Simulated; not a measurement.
Consider the ligand exchange at a Ge–Se bond: `O=C[Se][GeH3]` + `NC(=O)S` → `O=C(S)[NH][GeH3]` + `O=C[SeH]`.

Calculated with an electronic-structure code (gas phase, PBE0-D4/def2-TZVP geometries, no zero-point term in ΔE). CCSD(T)/CBS is the MP2 limit (def2-TZVPP, def2-QZVPP) plus CCSD(T) − MP2 in def2-TZVPP, frozen cores. For Ge, Se outer-core shells are correlated without core-valence functions, which leaves a few kJ/mol of doubt a bond. Scalar relativity is left out up to krypton. One conformer a species, not always the lowest.

```
           species  CCSD/def2-TZVPP energy (Eh)
   `O=C[Se][GeH3]`                  -4591.26258
         `NC(=O)S`                   -567.35126
`O=C(S)[NH][GeH3]`                  -2644.15805
        `O=C[SeH]`                  -2514.44216
```

Problem. Work out ΔE.

Solution. ΔE = (-2644.15805) + (-2514.44216) − (-4591.26258) − (-567.35126) = 0.01363 Eh = +0.37 eV. CCSD(T)/CBS gives +0.43 eV.

Largest T1 diagnostic among the species: 0.015.

Wall-clock times of runs on species here (5 to 10 atoms): PBE0-D4/def2-TZVPP single point (4 runs), 2.1 to 4.1 s each; CCSD(T)/def2-TZVPP single point (4 runs), 36 s to 4.7 min each. They ran on 2 to 4 threads of various Arm Neoverse processors. The hosts were shared with other jobs. The program was a development build.
